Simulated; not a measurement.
H3Ga, charge -1, doublet, geometry from GFN2-xTB of the parent state (such geometries of metal compounds can be far from the true shape) (a state made from the parent by changing its charge; the spin is typed, not shown lowest) (a gas-phase anion, which may not be bound at this level).

The program was given this input:
Input:
```yaml
crystal:
  periodic: [false, false, false]
  atoms:
    - {symbol: Ga, position_ang: [0.00000000, -0.00000000, 0.00000000]}
    - {symbol: H, position_ang: [0.66218224, -0.42756453, 1.35383279]}
    - {symbol: H, position_ang: [-0.30059287, 1.51137788, -0.28202977]}
    - {symbol: H, position_ang: [-0.36158937, -1.08381336, -1.07180302]}
basis:
  gaussian:
    orbitals: STO-3G
hamiltonian:
  xc: {name: SVWN5}
total_charge: -1
magnetization: {spin_polarized: false, initial_magnetization: 1}
```

Problem. Give the total energy at the level SVWN5/STO-3G.

Solution. -1900.6353 Eh

Problem. Estimate the number of basis functions (spherical d functions) that SVWN5/STO-3G returns for this input.

Solution. 21

A gas-phase anion may not be bound at this level; its values then depend on the basis.
